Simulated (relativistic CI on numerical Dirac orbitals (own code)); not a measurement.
**Inner-shell lines of Eu⁴³⁺**

Method of calculation: Dirac-Coulomb-Breit CI, orbitals from a KLI potential per configuration, model QED (radiative potential, 1s self-energy scaled to tabulated hydrogen-like ionisation energies), valence Slater integrals scaled by 0.9 (own radial code, finite nucleus).

CI space (outside the closed core 2s2 2p6 3s2 3p6): 1s2 3d2, 1s 3d2 4p. Levels of other configurations are missing.

The table holds the strongest lines. The upper levels have an inner-shell vacancy. Auger decay, open to those above the ionisation limit, is not computed, and radiative decays to configurations outside the model are missing too. Absolute energies can be off by a few tenths of a per cent, and at this charge the scaling can make term splittings too narrow, so close lines can change order. LS names give the leading component, which can be well under half, for lower levels too. Brackets number the levels in order of energy.

| λ (Å) | Upper | Lower | A (s⁻¹) | gA (s⁻¹) |
| --- | --- | --- | --- | --- |
| 0.252453 | 1s 3d2 4p 3G°_3 [10] | 1s2 3d2 3F_2 [1] | 3.93e+14 | 2.75e+15 |
| 0.252434 | 1s 3d2 4p 3G°_5 [23] | 1s2 3d2 1G_4 [5] | 3.68e+14 | 4.05e+15 |
| 0.252433 | 1s 3d2 4p 5G°_4 [16] | 1s2 3d2 3F_3 [3] | 3.78e+14 | 3.40e+15 |
| 0.252422 | 1s 3d2 4p 3F°_4 [26] | 1s2 3d2 1G_4 [5] | 3.46e+14 | 3.12e+15 |
| 0.252413 | 1s 3d2 4p 3G°_5 [41] | 1s2 3d2 3F_4 [7] | 3.68e+14 | 4.05e+15 |
| 0.252121 | 1s 3d2 4p 3F°_2 [38] | 1s2 3d2 3F_2 [1] | 7.17e+14 | 3.59e+15 |
| 0.252115 | 1s 3d2 4p 3D°_3 [66] | 1s2 3d2 3P_2 [4] | 5.17e+14 | 3.62e+15 |
| 0.252114 | 1s 3d2 4p 3G°_3 [39] | 1s2 3d2 3F_2 [1] | 7.79e+14 | 5.46e+15 |
| 0.25211 | 1s 3d2 4p 3G°_4 [55] | 1s2 3d2 3F_3 [3] | 7.53e+14 | 6.77e+15 |
| 0.252109 | 1s 3d2 4p 3D°_2 [76] | 1s2 3d2 3P_1 [6] | 6.76e+14 | 3.38e+15 |
| 0.252109 | 1s 3d2 4p 1G°_4 [73] | 1s2 3d2 1G_4 [5] | 6.58e+14 | 5.93e+15 |
| 0.252109 | 1s 3d2 4p 3F°_3 [56] | 1s2 3d2 3F_3 [3] | 7.60e+14 | 5.32e+15 |
| 0.252107 | 1s 3d2 4p 3D°_2 [57] | 1s2 3d2 3F_3 [3] | 8.12e+14 | 4.06e+15 |
| 0.252104 | 1s 3d2 4p 1H°_5 [75] | 1s2 3d2 1G_4 [5] | 7.98e+14 | 8.77e+15 |
| 0.252099 | 1s 3d2 4p 3F°_4 [86] | 1s2 3d2 3F_4 [7] | 7.48e+14 | 6.73e+15 |
| 0.252096 | 1s 3d2 4p 3G°_5 [87] | 1s2 3d2 3F_4 [7] | 8.04e+14 | 8.85e+15 |
| 0.252094 | 1s 3d2 4p 3D°_3 [95] | 1s2 3d2 3P_2 [8] | 5.36e+14 | 3.75e+15 |
| 0.252093 | 1s 3d2 4p 1F°_3 [78] | 1s2 3d2 1G_4 [5] | 6.74e+14 | 4.72e+15 |
| 0.252091 | 1s 3d2 4p 3D°_3 [89] | 1s2 3d2 3F_4 [7] | 6.01e+14 | 4.21e+15 |
| 0.252085 | 1s 3d2 4p 1D°_2 [97] | 1s2 3d2 3P_2 [8] | 7.68e+14 | 3.84e+15 |

The run behind this took 0.22 s of wall time on one thread (processor not recorded).
